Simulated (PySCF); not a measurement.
Isomers of C9H13N, from PySCF 2.14.0, PBE0-D3(BJ)/def2-SVP geometry optimisation, gas phase. One conformer each, no zero-point energy, no frequencies.

Question: Which isomer lies lower at this level?
A. 2-tert-butylpyridine (`CC(C)(C)c1ccccn1`): A = 2591, B = 989.7, C = 849.7 MHz, dipole 1.76 D
B. `[CH3:1][CH2:2][CH2:3][c:4]1[cH:5][cH:6][cH:7][cH:8][c:9]1[NH2:10]` with C1–C2–C3–C4 178°, C2–C3–C4–C5 103°: A = 2576, B = 849.4, C = 678.6 MHz, dipole 1.80 D

Answer: B. That is 2-propylaniline (`CCCC1=CC=CC=C1N`), 6.1 kcal/mol below the other.

```json
{"SMILES": "CCCc1ccccc1N", "mapped SMILES": "[CH3:1][CH2:2][CH2:3][c:4]1[cH:5][cH:6][cH:7][cH:8][c:9]1[NH2:10]", "E (Eh)": "-404.79805", "relative (kcal/mol)": "0.0", "relative (kJ/mol)": "0.0", "dipole (D)": "1.80"}
{"SMILES": "CC(C)(C)c1ccccn1", "mapped SMILES": "[CH3:1][C:2]([CH3:3])([CH3:4])[c:5]1[cH:6][cH:7][cH:8][cH:9][n:10]1", "E (Eh)": "-404.78830", "relative (kcal/mol)": "6.1", "relative (kJ/mol)": "25.6", "dipole (D)": "1.76"}
```

As drawn, the lower has an N–H bond, which the higher lacks; the higher has a quaternary carbon, which the lower lacks.

Timing: of two timed runs behind this (PBE0-D3(BJ)/def2-SVP geometry optimisation; inputs of 23 atoms), the shorter took 67 s of wall time and the longer 2.1 min, on one thread of AMD EPYC 9R45 or Arm Neoverse V1. The hosts were shared with other jobs, which can slow a run.
